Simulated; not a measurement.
Reactions of Cl3H3O4SiSn (`O[Si](O)(O)[O][Sn]([Cl])([Cl])[Cl]`).

Program: an electronic-structure code. Geometries: PBE0-D4/def2-TZVP. ΔE: electronic, gas phase. CCSD(T)/CBS adds triple-zeta CCSD(T) − MP2 to the extrapolated MP2 energy (def2 sets, frozen cores). This one scheme is used for every species, atoms too. Open shells (•) are unrestricted, without spin–orbit coupling. Spin–orbit coupling would lower the free atoms: a little for Cl, O, Si; strongly for Sn. Elements past krypton have def2 core potentials. For I, Sn outer-core shells are correlated without core-valence functions, so the limit isn't a true one: a few kJ/mol of doubt a bond, and 10 to 20 or more in all where bonds break to atoms. One conformer a species, not always the lowest.

Task: Order these by ΔE at CCSD(T)/CBS, lowest first. (Best estimate.)
A. `O[Si](O)(O)[O][Sn]([Cl])([Cl])[Cl]` → `[O][Si](O)(O)O`• + `[Cl][Sn]([Cl])[Cl]`•
B. `O[Si](O)(O)[O][Sn]([Cl])([Cl])[Cl]` + `O[Si](O)(O)O` → `O[Si](O)(O)[O][Sn]([Cl])([Cl])[O][Si](O)(O)O` + HCl
C. `O[Si](O)(O)[O][Sn]([Cl])([Cl])[Cl]` + HCl → `[Cl][Sn]([Cl])([Cl])[Cl]` + `O[Si](O)(O)O`
D. `O[Si](O)(O)[O][Sn]([Cl])([Cl])[Cl]` → 3 Cl• + 3 H• + 4 O• + Si• + Sn•
E. `O[Si](O)(O)[O][Sn]([Cl])([Cl])[Cl]` + `CCl` → `[Cl][Sn]([Cl])([Cl])[Cl]` + `CO[Si](O)(O)O`
F. `O[Si](O)(O)[O][Sn]([Cl])([Cl])[Cl]` + `C=CC(F)(F)F` → `F[C](F)(F)[Sn]([Cl])([Cl])[Cl]` + `C=CO[Si](O)(O)O`
G. `O[Si](O)(O)[O][Sn]([Cl])([Cl])[Cl]` + HI → `[Cl][Sn]([Cl])([Cl])[I]` + `O[Si](O)(O)O`
H. `O[Si](O)(O)[O][Sn]([Cl])([Cl])[Cl]` + `CO[SiH](C)O[Si](O)(O)O` → `O[Si](O)(O)[O][Sn]([Cl])([Cl])[O][Si](O)(O)O` + `CO[SiH](C)Cl`

Result: G (-66.8 kJ/mol), C (-35.2 kJ/mol), E (+4.3 kJ/mol), B (+27.3 kJ/mol), H (+45.8 kJ/mol), F (+155.6 kJ/mol), A (+426.8 kJ/mol), D (+4645.7 kJ/mol).

Largest T1 diagnostic: 0.015, for `[Cl][Sn]([Cl])[Cl]`•.

Wall-clock times of runs on species here (2 to 19 atoms): PBE0-D4/def2-TZVP relaxation (16 runs), 0.65 to 87 s each on 2 to 11 threads, plus one NVIDIA H100 GPU for 5 of the runs; PBE0-D4/def2-TZVP vibrational analysis (12 runs), 1.5 s to 4.1 min each on 2 to 5 threads, plus one NVIDIA H100 GPU for 2 of the runs. They ran on various AMD EPYC, Arm Neoverse and Intel Xeon processors (where recorded). Some hosts and some GPUs were shared with other jobs. The program was a development build.
